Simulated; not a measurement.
Neutral iridium, configuration [Xe] 4f14 5d5 6s2 6d2 (not the ground configuration). Calculated with a radial shooting solver on a logarithmic mesh with Libxc functionals: scalar-relativistic Kohn-Sham, Wu-Cohen GGA, spin-unpolarised, spherical densities, point nucleus.

Normalised radial functions P(r) = r R(r), r in bohr:

r               5d       6p
0.0007707   0.0000   0.0005
0.00107     0.0000   0.0008
0.001497    0.0000   0.0014
0.002078    0.0001   0.0023
0.002908    0.0001   0.0041
0.004037    0.0003   0.0069
0.005604    0.0007   0.0117
0.007842    0.0018   0.0195
0.01089     0.0042   0.0313
0.01523     0.0099   0.0485
0.02115     0.0220   0.0689
0.02959     0.0472   0.0877
0.04108     0.0924   0.0907
0.05749     0.1643   0.0584
0.0798      0.2453  -0.0169
0.1117      0.2838  -0.1063
0.155       0.1904  -0.1217
0.2169     -0.0780   0.0013
0.3011     -0.3643   0.1637
0.418      -0.3865   0.1504
0.585      -0.0019  -0.0970
0.812       0.5380  -0.3028
1.136       0.8701  -0.1865
1.577       0.8132   0.2038
2.207       0.5140   0.5644
3.064       0.2221   0.6200
4.288       0.0573   0.4098
5.952       0.0085   0.1779
8.329       0.0005   0.0433
11.56       0.0000   0.0049
16.18       0.0000   0.0002
22.46       0.0000   0.0000

5d: eigenvalue -20.355 eV, 2 radial nodes at r = 0.200, 0.586 bohr, <r> = 1.55 bohr, 90 % of the charge inside 2.36 bohr. 6p (empty): eigenvalue -7.367 eV, 4 radial nodes at r = 0.0750, 0.216, 0.523, 1.35 bohr, <r> = 3.23 bohr, 90 % of the charge inside 4.79 bohr.

Timing: the calculation behind this took 0.18 s of wall time on one thread of Arm Neoverse V2. The host was shared with other jobs.
